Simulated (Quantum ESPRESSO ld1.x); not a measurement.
Species: W21+. Configuration: [Kr] 4d10 4f7. Method: scalar-relativistic Kohn-Sham, LDA (Slater exchange, VWN5 correlation), spin-polarised, spherical densities, point nucleus; open shells are filled with parallel spins first; computed with ld1.x of Quantum ESPRESSO 7.5.

Normalised radial functions P(r) = r R(r), r in bohr:

```
   r/bohr * 4s up, o 4s down, + 4d up (the largest magnitude, 1.8, reaches the edge; | marks zero, & curves that meet)
0.0008691                             + &
 0.001114                             +  &
 0.001427                             +  &
 0.001829                             +   &
 0.002344                             +   &
 0.003003                             +    &
 0.003849                             +     &
 0.004932                             +     &
  0.00632                             +      &
 0.008099                             +      &
   0.0103                             +      &
  0.01319                             +    &
  0.01691                             |+ &
  0.02166                             &+
  0.02776                         &   | +
  0.03558                     &       |  +
  0.04559                  &          |    +
  0.05842                   &         |       +
  0.07487                        &    |          +
  0.09594                             |  &          +
   0.1229                             |           o*+
   0.1575                             |          +    &
   0.2019                             |  +     &
   0.2587                     + &     |
   0.3315       &  +                  |
   0.4248  &  +                       |
   0.5444       +&                    |
   0.6976               +  &          |
    0.894                       + &   |
    1.146                           +&|
    1.468                             &
```

4s up: eigenvalue -1126.3 eV, 3 radial nodes at r = 0.0219, 0.0881, 0.236 bohr, <r> = 0.438 bohr, 90 % of the charge inside 0.626 bohr. 4s down: eigenvalue -1116.2 eV, 3 radial nodes at r = 0.0219, 0.0881, 0.236 bohr, <r> = 0.439 bohr, 90 % of the charge inside 0.627 bohr. 4d up: eigenvalue -785.41 eV, 1 radial node at r = 0.218 bohr, <r> = 0.478 bohr, 90 % of the charge inside 0.706 bohr.

Time and hardware: the calculation behind this took 0.89 s of wall time on one thread (processor not recorded).
